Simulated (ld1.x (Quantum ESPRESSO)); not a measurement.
## How hard is this Rb ultrasoft potential?

```json
{"Element": "Rb (Z = 37)", "Generator": "ld1.x (Quantum ESPRESSO) 7.5", "Type": "ultrasoft", "Functional": "BLYP", "Relativity": "scalar-relativistic", "Frozen core": "[Ar] 3d10 4s2", "Valence charge": "7", "Reference configuration": "4p6 4d1 5s0 5p0", "Partial waves": "5s (bound, empty): rcut 4.30, rcutus 4.55 bohr; 5s channel at 3.05 Ry: rcut 4.30, rcutus 4.55 bohr; 4p (bound): rcut 2.70, rcutus 3.15 bohr; 5p (bound, empty): rcut 2.70, rcutus 3.15 bohr; 4d (bound): rcut 4.30, rcutus 4.80 bohr; 4d channel at 1.2 Ry: rcut 4.30, rcutus 4.80 bohr", "Local potential": "all-electron potential smoothed inside 3.22 bohr (lloc = -1)", "Core correction": "none", "Augmentation charge": "PSQ, inside the norm-conserving radii"}
```

The pseudo-atom Hamiltonian at the reference potential is diagonalised in spherical Bessel functions j_l(qr) that vanish at 20 bohr, with q² up to the cutoff. All-electron valence levels (Ry): 5s -0.2103, 4p -1.2382, 5p -0.0869, 4d -0.0360.

Task: How do the lowest levels (Ry) of each channel move with the cutoff, and are there ghosts?

Result:

| cutoff (Ry) | s #1 | s #2 | p #1 | p #2 | d #1 | d #2 | f #1 | Σ f·Δε (mRy) |
| --- | --- | --- | --- | --- | --- | --- | --- | --- |
| 8 | -0.2102 | -0.0278 | -1.2378 | -0.0777 | -0.0346 | 0.0355 | 0.0503 | 2.7 |
| 10 | -0.2102 | -0.0278 | -1.2381 | -0.0815 | -0.0346 | 0.0355 | 0.0503 | 1.1 |
| 12 | -0.2103 | -0.0278 | -1.2381 | -0.0853 | -0.0346 | 0.0355 | 0.0503 | 0.8 |
| 15 | -0.2103 | -0.0278 | -1.2382 | -0.0864 | -0.0346 | 0.0355 | 0.0503 | 0.1 |
| 18 | -0.2103 | -0.0278 | -1.2382 | -0.0864 | -0.0346 | 0.0355 | 0.0503 | 0.1 |
| 400 | -0.2103 | -0.0278 | -1.2382 | -0.0865 | -0.0346 | 0.0355 | 0.0503 | 0.0 |

Result: no extra level below or beside the all-electron valence levels (s, p, d, f tested); 10 mRy is reached at 8 Ry and 1 mRy at 12 Ry.

4 of 6 tests not solved or not reliable.

The run behind this took 2.3 s on one thread (processor not recorded).
